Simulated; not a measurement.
Gas-phase electronic energies from the program, PBE0-D4/def2-TZVP geometries. CBS: MP2 limit from def2 TZ/QZ plus the TZ coupled-cluster correction, frozen cores. This one scheme is used for every species. Functionals use def2-TZVPP. B3LYP here is the variant with VWN-RPA as its local correlation; programs differ in this. For Br outer-core shells are correlated without core-valence functions, which leaves a few kJ/mol of doubt a bond. Scalar relativity is left out up to krypton. Each species was taken in one conformer, which may not be the lowest.

`[OH][Al]([SH])[O][SiH3]` + `C=C(N)Br` → `C=C(Br)N[SiH3]` + `[OH][Al]([OH])[SH]`  (ligand exchange at the Si–O bond)

```csv
level,ΔE (kJ/mol),difference from CCSD(T)/CBS
PBE-D4,53.8,-5.8
ωB97M-V,60.6,1.0
PBE0,61.0,1.4
B3LYP,67.2,7.6
MP2/def2-TZVPP,58.7,-0.9
CCSD/def2-TZVPP,64.7,5.1
CCSD(T)/def2-TZVPP,61.5,1.9
HF/CBS(def2),83.7,24.1
MP2/CBS(def2),56.8,-2.8
CCSD/CBS(def2),62.8,3.2
CCSD(T)/CBS,59.6,0
```

Largest T1 diagnostic among the species: 0.012.

In def2-TZVPP, CCSD(T) changes the Hartree–Fock value by −20.9 kJ/mol (the triples alone add −3.2 kJ/mol) and MP2 changes it by −23.7 kJ/mol. The D4 term adds −5.1 kJ/mol with B3LYP and −2.6 kJ/mol with PBE0; it sums over pairs of atoms, weighted by their polarisabilities, and B3LYP, whose exchange is more repulsive, gets the larger term.

CCSD(T)/CBS has its own doubt, a few kJ/mol and more with outer-core shells, so smaller differences from it don't rank the levels.

Wall-clock times of runs on species here (7 to 11 atoms): PBE-D4/def2-TZVPP single point (4 runs), 2.8 to 5.5 s each; B97M-V/def2-TZVPP single point (3 runs), 11 to 13 s each; PBE0-D4/def2-TZVP relaxation (4 runs), 34 to 86 s each; PBE0-D4/def2-TZVP vibrational analysis (2 runs), 2.4 to 2.6 min each. They ran on 2 to 4 threads of Arm Neoverse V1 (where recorded). Some hosts were shared, so the times are rough. The program was a development build.
